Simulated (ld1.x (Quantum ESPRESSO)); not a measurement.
# Configuration tests for manganese (Mn) (PAW)

- Element: Mn
- Generator: ld1.x (Quantum ESPRESSO) 7.5
- Type: PAW
- Functional: Wu–Cohen
- Relativity: scalar-relativistic
- Frozen core: [Ar]
- Valence charge: 7
- Reference configuration: 3d5.5 4s1.5 4p0
- Partial waves: 4s (bound): rcut 2.00, rcutus 2.65 bohr; 4s channel at 4.4 Ry: rcut 2.00, rcutus 2.65 bohr; 4p (bound, empty): rcut 3.15, rcutus 4.25 bohr; 4p channel at 2.75 Ry: rcut 3.15, rcutus 4.25 bohr; 3d (bound): rcut 1.50, rcutus 1.65 bohr; 3d channel at 0.85 Ry: rcut 1.50, rcutus 1.65 bohr
- Local potential: all-electron potential smoothed inside 2.00 bohr (lloc = -1)
- Core correction: Bessel-smoothed model core inside 1.40 bohr
- Augmentation charge: BESSEL, radius 1.70 bohr

Energies are relative to the spin-unpolarised reference configuration 3d5.5 4s1.5 4p0; without spin polarisation the order of configurations can differ from experiment.

| valence configuration | charge | ΔE all-electron (eV) | error AE − PS (meV) |
| --- | --- | --- | --- |
| 3d5 4s2 4p0 | 0 | 0.483 | -20 |
| 3d5 4s1 4p0 | +1 | 8.930 | -19 |
| 3d5 4s0 4p0 | +2 | 24.408 | -30 |
| 3d6 4s0 4p0 | +1 | 7.232 | -36 |
| 3d4 4s0 4p0 | +3 | 56.919 | -577 |
| 3d5 4s0 4p1 | +1 | 13.716 | +7.1 |
| 3d5 4s0 4p2 | 0 | 8.491 | +14 |

Levels in the configuration 3d6 4s0 4p0:

| level | all-electron (eV) | pseudo (eV) |
| --- | --- | --- |
| 3d | -10.673 | -10.599 |

Timing: the run behind this took 2 s of wall time on one thread (processor not recorded).
